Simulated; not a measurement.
Consider the cleavage of the Si–Si bond: `C[Si@H](N)[Si@@H](N)F` + H–F → `N[SiH](F)F` + `C[SiH2]N`.

Calculated with an electronic-structure code (gas phase, PBE0-D4/def2-TZVP geometries, no zero-point term in ΔE). CBS: MP2 limit from def2 TZ/QZ plus the TZ coupled-cluster correction, frozen cores. This one scheme is used for every species. DFT in def2-TZVPP. B3LYP here is the variant with VWN-RPA as its local correlation; programs differ in this. One conformer a species, not always the lowest.

`C[Si@H](N)[Si@@H](N)F`:

```xyz
15

C    -0.251   -2.039   -0.080
Si   -0.549   -0.391    0.750
N    -1.853    0.399   -0.082
Si    1.269    1.058    0.453
N     1.333    1.359   -1.221
F     1.014    2.387    1.340
H     0.565   -2.574    0.411
H    -1.141   -2.672   -0.024
H     0.012   -1.901   -1.130
H    -0.801   -0.642    2.205
H    -2.683   -0.137   -0.290
H    -2.115    1.327    0.215
H     2.610    0.579    0.878
H     0.480    1.437   -1.751
H     2.110    1.811   -1.674
```

H–F:

```xyz
2

F    -0.293    0.348   -0.071
H     0.293   -0.348    0.071
```

`N[SiH](F)F`:

Z-matrix (Å, degrees):
```
Si
F 1 1.586
F 1 1.591 2 104.6
N 1 1.684 2 108.1 3 122.7
H 1 1.470 2 111.4 3 -115.3
H 4 1.006 1 121.4 2 160.3
H 4 1.007 1 122.6 2 -42.8
```

`C[SiH2]N`:

Z-matrix (Å, degrees):
```
C
Si 1 1.871
H 1 1.093 2 111.2
H 1 1.094 2 110.5 3 119.8
H 1 1.093 2 111.2 3 -120.4
N 2 1.720 1 116.4 3 60.2
H 2 1.489 1 108.4 3 -179.4
H 2 1.489 1 108.4 3 -60.3
H 6 1.007 2 120.7 1 73.7
H 6 1.007 2 120.7 1 -73.5
```

```csv
level,ΔE (kJ/mol)
B3LYP-D4,-165.9
ωB97M-V,-174.2
B2PLYP,-180.3
r2SCAN,-173.4
PBE0,-160.2
CCSD(T)/def2-TZVPP,-170.4
HF/CBS(def2),-212.4
CCSD/CBS(def2),-174.3
```

Question: What does CCSD(T)/CBS give? (Estimate.)

Answer: the program gave: -168.6 kJ/mol. The listed levels differ from it by 2.7, -5.6, -11.7, -4.8, 8.4, -1.8, -43.8, -5.7 kJ/mol.

Largest T1 diagnostic among the species: 0.011.

In def2-TZVPP, CCSD(T) changes the Hartree–Fock value by +38.5 kJ/mol (the triples alone add +5.7 kJ/mol) and MP2 changes it by +34.8 kJ/mol. From PBE to PBE0 (25 % exact exchange), in def2-TZVPP and without D4, ΔE moves by −8.5 kJ/mol. The D4 term adds +14.7 kJ/mol with B3LYP and +8.7 kJ/mol with PBE0; it sums over pairs of atoms, weighted by their polarisabilities, and B3LYP, whose exchange is more repulsive, gets the larger term.

CCSD(T)/CBS has its own doubt, a few kJ/mol and more with outer-core shells, so smaller differences from it don't rank the levels.

Wall-clock times of runs on species here (2 to 15 atoms): PBE0-D4/def2-TZVPP single point (4 runs), 0.15 to 2.7 s each on 2 threads, plus one NVIDIA H100 GPU for one of the runs; CCSD(T)/def2-TZVPP single point (4 runs), 0.25 to 50 s each on 2 threads, plus one NVIDIA H100 GPU for 2 of the runs; wB97M-V/def2-TZVPP single point (4 runs), 0.55 to 11 s each on 2 threads, plus one NVIDIA H100 GPU for one of the runs; PBE0-D4/def2-TZVP vibrational analysis (3 runs), 1.2 to 96 s each on 2 threads. The processor was AMD EPYC 7R13 (where recorded). Some hosts and some GPUs were shared, so the times are rough. The program was a development build.
